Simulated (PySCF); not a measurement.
Geometry (Å), X unknown:
```tsv
atom	x	y	z
X1	0.00	0.00	0.00
C2	-0.01	0.00	2.01
O3	-0.02	0.00	3.15
C4	0.01	0.00	-2.01
O5	0.02	0.01	-3.15
C6	2.01	0.01	0.01
O7	3.15	0.01	0.01
C8	-2.01	-0.01	-0.01
O9	-3.15	-0.01	-0.01
C10	-0.01	2.01	0.00
O11	-0.02	3.15	0.01
C12	0.01	-2.01	0.00
O13	0.02	-3.15	0.00
```

Total charge 0, multiplicity 1, GFN2-xTB geometry.

GIAO shieldings of the other atoms, PBE, x2c-SVPall-2c with free s on X and x2c-SVPall-2c elsewhere, two-component X2C with screened spin–orbit coupling, gas phase (PySCF).

| atoms | spin-free (ppm) | with spin–orbit (ppm) |
| --- | --- | --- |
| O3/O5/O7/O9/O11/O13 | -20.4 | -23.0 |
| C2/C4/C6/C8/C10/C12 | 8.9 | 22.5 |

The difference holds spin–orbit coupling.

What is X, and roughly what is its own shielding with spin–orbit coupling?

Answers

X is tungsten (W); σ = 9071 ppm at X1. The compound is W(CO)6 ([O+]#[C-]->[W](<-[C-]#[O+])(<-[C-]#[O+])(<-[C-]#[O+])(<-[C-]#[O+])<-[C-]#[O+], C6O6W).

Cost: of two timed runs behind this (inputs of 13 atoms), the shorter took 63 s of wall time and the longer 3.3 min, on one thread of Arm Neoverse V2. The hosts were shared with other jobs, which can slow a run.
